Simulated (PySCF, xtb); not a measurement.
Al(OH)3(SH2) (AlH₅O₃S), SMILES S.[OH][Al]([OH])[OH] (of its parts, which are bonded in the computed structure), neutral, multiplicity 1. Other conformers were not sampled.

Harmonic wavenumbers (cm⁻¹) from GFN2-xTB (xtb) at its own minimum, in rising order: 44, 104, 130, 134, 201, 225, 235, 278, 298, 317, 345, 353, 370, 383, 400, 666, 863, 907, 1132, 2454, 2458, 3814, 3815, 3845.

Question: What does PBE-D3(BJ)/def2-SVP (PySCF) give at its own minimum? (The exact figures need the calculation; the answer reports its results.)

Answer: 60, 122, 158, 186, 194, 233, 269, 274, 306, 312, 396, 506, 598, 639, 646, 680, 855, 889, 1160, 2365, 2600, 3792, 3805, 3819. Paired by order, the mean absolute difference is 61 cm⁻¹ and the zero-point energies are 34.0 and 35.5 kcal/mol.
